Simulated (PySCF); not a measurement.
From one molecule to another.

First species: C₆H₈O.
SMILES: `O[C@@H]1[C@H]2C=CC[C@@H]12`

Second species: C5H8F2P (charge +1).
SMILES: `C[P@H+]1CCC(F)=C1F`

Levels: B3LYP/def2-SVPD for HOMO energy, LUMO energy, HOMO–LUMO gap and static isotropic polarisability; TDDFT B3LYP/def2-SVPD for lowest singlet excitation; TDA B3LYP/def2-SVPD for lowest triplet excitation (Tamm–Dancoff). Geometries: GFN2-xTB. Each structure is a single optimised conformer of the isolated species, non-relativistic unless stated. Electronic properties by PySCF.

Problem. Which has the higher static isotropic polarisability?

Solution. The second: 75.7 au against 69.4 au, a difference of 6.3 au.

Problem. Which has the higher HOMO energy?

Solution. The first: -6.23 eV against -12.16 eV, a difference of 5.93 eV.

Problem. Which has the higher S1 energy?

Solution. The second: 5.77 eV against 5.62 eV, a difference of 0.15 eV.

Problem. Which has the higher T1 energy?

Solution. The second: 4.29 eV against 4.10 eV, a difference of 0.19 eV.

Problem. Which has the higher LUMO energy?

Solution. The first: 0.06 eV against -5.49 eV, a difference of 5.55 eV.

Problem. Which of the two has the higher HOMO–LUMO gap, and by how much?

Solution. The second: 6.67 eV against 6.29 eV, a difference of 0.38 eV.

On the first: No computed singlet falls in the visible range (750 to 380 nm, 1.65 to 3.26 eV); S1 lies 2.36 eV above its blue end. The polarisability is 10.28 Å³ as a volume (1 au = 0.148185 Å³), or 1.33 au for each of the 52 electrons.

On the second: The vertical singlet–triplet gap S1 − T1 is 1.48 eV (TDDFT singlet less Tamm–Dancoff triplet; S1: HOMO→LUMO+1, weight 0.74; T1: HOMO→LUMO, weight 0.85). The principal polarisabilities are 59.0, 73.0 and 94.9 au; their mean is the isotropic value.

Run times: of two timed runs behind this (TDDFT B3LYP/def2-SVPD; inputs of 15 to 16 atoms), the shorter took 28 s of wall time and the longer 73 s, on one thread of Arm Neoverse N1 (where recorded). Some hosts were shared, so the times are rough.
